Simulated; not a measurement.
`[CH3][Al]([OH])[AlH2]` + H₂ → `[OH][AlH][AlH2]` + CH₄ at 500 K and 1 bar (hydrogenolysis of the Al–C bond).

Calculated with an electronic-structure code (gas phase, PBE0-D4/def2-TZVP geometries, no zero-point term in ΔE). CCSD(T)/CBS is the MP2 limit (def2-TZVPP, def2-QZVPP) plus CCSD(T) − MP2 in def2-TZVPP, frozen cores. This one scheme is used for every species. Each species was taken in one conformer, which may not be the lowest.

```
                species  CCSD(T)/CBS energy (Eh)  H − E (kJ/mol)  S (J/(mol·K))
`[CH3][Al]([OH])[AlH2]`               -600.90874           216.2          450.8
                     H₂                 -1.17544            41.0          145.5
      `[OH][AlH][AlH2]`               -561.63147           128.2          376.8
                    CH₄                -40.46206           135.6          206.8
```

H − E and S are ideal-gas, rigid-rotor, harmonic terms from PBE0-D4/def2-TZVP, for one conformer and one mirror image of each species. For small species the MP2-based limit differs from directly extrapolated CCSD(T) by up to some mEh (0.8 for H₂); such offsets cancel only in part. 1 Eh = 2625.50 kJ/mol, R = 8.31446 J/(mol·K).

Question: By hand: ΔE, ΔH, ΔS and ΔG.

Answer: ΔE = (-561.63147) + (-40.46206) − (-600.90874) − (-1.17544) = -0.00935 Eh = -24.5 kJ/mol. Δ(H − E) = 128.2 + 135.6 − 216.2 − 41.0 = 6.6, so ΔH = -17.9 kJ/mol. ΔS = 376.8 + 206.8 − 450.8 − 145.5 = -12.7 J/(mol·K). ΔG = -17.9 − 500 × (-12.7)/1000 = -11.5 kJ/mol.

Question: By hand: the equilibrium constant, and the temperature at which ΔG would vanish if ΔH and ΔS stayed fixed.

Answer: log₁₀ K = −ΔG/(RT ln 10) = 1.2. ΔG = 0 at ΔH/ΔS = 1409 K, though so small a ΔS makes that figure unsure.

TΔS isn't small against ΔH here. A doubt of 5 kJ/mol in ΔE shifts log₁₀ K by 0.5 here. Other conformers and mirror images would add mixing entropy, several J/(mol·K) or more a flexible species. Modes under 60 cm⁻¹, often nearly free rotors, make the harmonic entropy too high. These are equilibria of isolated gas molecules and say nothing of rates. Largest T1 diagnostic: 0.013 (customary marks: 0.02 for closed shells, 0.045 for open ones).

Wall times of runs on species here (2 to 10 atoms): PBE0-D4/def2-TZVPP single point (4 runs), 0.05 to 3.9 s each; CCSD(T)/def2-QZVPP single point (2 runs), 0.15 to 4.8 s each; CCSD(T)/def2-TZVPP single point (4 runs), 0.1 to 96 s each; PBE0-D4/def2-TZVP relaxation (4 runs), 0.15 s to 3.6 min each; MP2/def2-QZVPP single point (2 runs), 11 to 26 s each; PBE0-D4/def2-TZVP vibrational analysis (4 runs), 0.15 s to 2.6 min each. They ran on 2 threads of Arm Neoverse V1 or Arm Neoverse V2 (where recorded). Some hosts were shared with other jobs. The program was a development build.
